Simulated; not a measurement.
CS, singlet, geometry from GFN2-xTB.

Input for the program:
Input:
```yaml
crystal:
  periodic: [false, false, false]
  atoms:
    - {symbol: C, position_ang: [-0.00000000, -0.00000000, -1.10635751]}
    - {symbol: S, position_ang: [0.00000000, 0.00000000, 0.41488407]}
basis:
  gaussian:
    orbitals: aug-cc-pVDZ
magnetization: {spin_polarized: false}
correlation: {method: ccsd_t, electrons: outside_noble_gas}
accuracy: high
```

What does this run give for the total energy, MP2 correlation energy, coupled-cluster correlation energy (without the perturbative part), number of basis functions, T1 diagnostic?


```
Property                                                                  Result
------------------------------------------------------------------  ------------
total energy                                                        -435.6194 Eh
MP2 correlation energy                                                -0.2528 Eh
coupled-cluster correlation energy (without the perturbative part)    -0.2698 Eh
number of basis functions                                                     50
T1 diagnostic                                                              0.025
```
